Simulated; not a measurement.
Q: Coulomb parameter of the 5d shell of the osmium ion Os2+ in the model configuration [Xe] 4f14 5d5 6s1, as a second difference U = [E(n + 0.5) + E(n - 0.5) - 2 E(n)] / (0.5)^2 with all orbitals relaxed. "Bare": the charge of the atom changes with n. "Screened": the 6s shell takes up the change at fixed total charge, which measures U(5d,5d) + U(6s,6s) - 2 U(5d,6s). All-electron calculation, scalar-relativistic Kohn-Sham, PBEsol, spin-unpolarised, spherical densities, point nucleus. Program: a radial shooting solver on a logarithmic mesh with Libxc functionals. Estimate both.

A: U(bare) = 11.778 eV, U(screened by 6s) = 1.064 eV, against the Slater integral F0(5d,5d) = 14.916 eV with frozen orbitals.

Timing: 5 timed runs behind this took 0.24 s of wall time each, on one thread (processor not recorded).
